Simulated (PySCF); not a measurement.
Molecule: SMILES [BH3-][P@@H+](C)CP, C2H11BP2.

Bonds (- single, = double, # triple, : aromatic): B1-P2, P2-C3, P2-C4, C4-P5. B1 carries H6, H7, H8; P2 carries H9; C3 carries H10, H11, H12; C4 carries H13, H14; P5 carries H15, H16. Formal charges: B1 -1, P2 +1. Stereochemistry as in [BH3-][P@@H+](C)CP. H14 is pro-R; H13 is pro-S.

Frames of a GFN2-xTB Langevin trajectory at 400 K; GIAO PBE0/pcSseg-1 shieldings in PySCF 2.14.0 with density-fitted response routines, gas phase, non-relativistic; equivalent atoms averaged within each frame.

References, each an isolated molecule treated in the same way: BF3·OEt2 for ¹¹B (100.07 ppm); ³¹P (318.38 ppm) against H3PO4; ¹³C (186.93 ppm), ¹H (31.72 ppm) vs TMS. The references are static minima.

Q: How do the shifts (ppm) fluctuate along the trajectory?

A: 
```tsv
time (fs)	B1	P2	P5	C4	C3	H9	H15/H16	H6/H7/H8	H14	H13
optimised geometry	-52.3	-25.3	-183.9	14.0	14.3	4.45	2.94	0.78	1.47	1.17
250	-40.0	-13.6	-157.4	7.9	3.3	6.41	3.74	1.44	1.40	0.74
425	-49.2	-32.3	-201.1	12.2	17.9	4.99	2.19	1.18	1.19	0.68
625	-49.0	3.3	-164.1	17.8	18.0	4.94	3.39	0.72	0.54	3.13
800	-49.0	-17.3	-195.0	12.7	9.7	5.19	2.46	0.42	1.58	1.19
1000	-51.2	-50.0	-165.9	22.1	17.3	4.47	3.14	0.60	3.84	0.55
mean of frames	-47.7	-22.0	-176.7	14.6	13.3	5.20	2.99	0.87	1.71	1.26
standard deviation	4.4	20.1	19.9	5.5	6.6	0.73	0.64	0.43	1.25	1.07
```

5 frames give an uncertainty of the mean of about the standard deviation over 2.2 at best, since frames this close in time may not be independent; classical motion lacks zero-point vibration, and the reference would need the same averaging.

Cost: 6 timed runs behind this (PBE0/pcSseg-1 NMR shielding; inputs of 16 atoms) needed 22 to 79 s of wall time each (median 70 s), on one thread of Arm Neoverse V1 or Intel Xeon at 2.5 GHz. The hosts were shared with other jobs, which can slow a run.
